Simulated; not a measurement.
Here is a job for the program.
Input:
```yaml
crystal:
  periodic: [false, false, false]
  atoms:
    - {symbol: O, position_ang: [-0.00000000, -0.00000000, -0.67067238]}
    - {symbol: O, position_ang: [0.00000000, 0.00000000, 0.67067238]}
basis:
  gaussian:
    orbitals: aug-cc-pVDZ
hamiltonian:
  xc: {name: B97M-V}
total_charge: -1
magnetization: {spin_polarized: true, initial_magnetization: 1}
```

Task: What <S^2> does B97M-V/aug-cc-pVDZ give?

Result: 0.757

Task: What is the computed total energy (B97M-V/aug-cc-pVDZ)?

Result: -150.3151 Eh

Task: Estimate the number of basis functions that B97M-V/aug-cc-pVDZ returns for this input.

Result: 46

A gas-phase anion may not be bound at this level; its values then depend on the basis.
